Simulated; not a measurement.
Species: Cm2+. Configuration: [Rn] 5f8 (the NIST ground configuration). All-electron calculation, scalar-relativistic Kohn-Sham, LDA (Slater exchange, Perdew-Zunger correlation), spin-polarised, spherical densities, finite nucleus; open shells are filled with parallel spins first (spin-orbit coupling, left out, can overturn this in heavy ions); Fermi nuclear charge, rms radius 5.8153 fm. Program: a radial shooting solver on a logarithmic mesh with Libxc functionals.

X-ray form factor f0, the Fourier transform of the density (f0(0) = 94):

sin(theta)/lambda (1/angstrom)  f0 (electrons)
0.05                                    92.999
0.1                                     90.210
0.15                                    86.164
0.2                                     81.488
0.25                                    76.705
0.3                                     72.148
0.4                                     64.204
0.5                                     57.750
0.6                                     52.379
0.8                                     43.818
1                                       37.336
1.25                                    31.101
1.5                                     26.092
2                                       18.852

The run behind this needed 0.33 s (wall time) on one thread (processor not recorded).
